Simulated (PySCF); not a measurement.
## Spinor energies of U⁶¹⁺ (uranium, charge +61)

Start: [Ar] 3d10 4s2 4p1; 4p1/2 filled at m_j = +1/2. Calculated with PySCF 2.14 in an even-tempered Gaussian basis (16 s from 11 bohr⁻², ratio 2.8; 14 p from 14 bohr⁻², ratio 2.8; 8 d from 25 bohr⁻², ratio 2.8; 4 f from 57 bohr⁻², ratio 3): generalised Hartree-Fock with the X2C-1e Hamiltonian and a Gaussian nucleus; one run each with spin-orbit coupling (SO) switched off, then screened by Boettger's factors.

```tsv
spinor shell	electrons	ε, spin-free (eV)	ε, screened SO (eV)	weight of nominal j (screened SO)	rms radius, screened SO (bohr)
1s1/2	2	-120097.4	-120015.5	1.000	0.0153
2s1/2	2	-25623.8	-25596.3	1.000	0.0617
2p1/2	2	-21973.4	-24808.3	1.000	0.0517
2p3/2	4	-21973.4	-20960.1	1.000	0.0612
3s1/2	2	-9106.7	-9096.4	1.000	0.156
3p1/2	2	-8067.6	-8752.9	1.000	0.148
3p3/2	4	-8067.6	-7812.9	1.000	0.165
3d3/2	4	-7183.8	-7294.7	1.000	0.142
4s1/2	2	-4413.6	-4410.5	1.000	0.322
4p1/2	1	-4059.6	-4287.7	1.000	0.311
```

**Question.** Where does 3d5/2 lie, and what is the 3d spin-orbit splitting (screened SO)?

**Answer.** At -7101.7 eV, 193.04 eV above 3d3/2.

```json
{"quantity": "E (hartree)", "spin-free": "-24791.86555", "screened SO": "-24880.66046"}
{"quantity": "M_J", "spin-free": "1/2", "screened SO": "1/2"}
{"quantity": "⟨J²⟩", "spin-free": "1.131", "screened SO": "0.751"}
{"quantity": "⟨L²⟩", "spin-free": "2.001", "screened SO": "2.141"}
{"quantity": "⟨S²⟩", "spin-free": "0.750", "screened SO": "0.890"}
```

Each row is a mean over spinors that exchange with the open shell spreads.

Breit and QED terms are absent; they matter most for the inner s and p1/2 levels.

Densities and radii are taken from the X2C orbitals without a picture-change correction, which distorts them close to the nucleus.

Without spin-orbit coupling the j labels of p, d and f shells carry no meaning; the spin-free column gives the mean over the occupied spinors of each nl shell, and its ⟨J²⟩ belongs to a mixture of degenerate components.
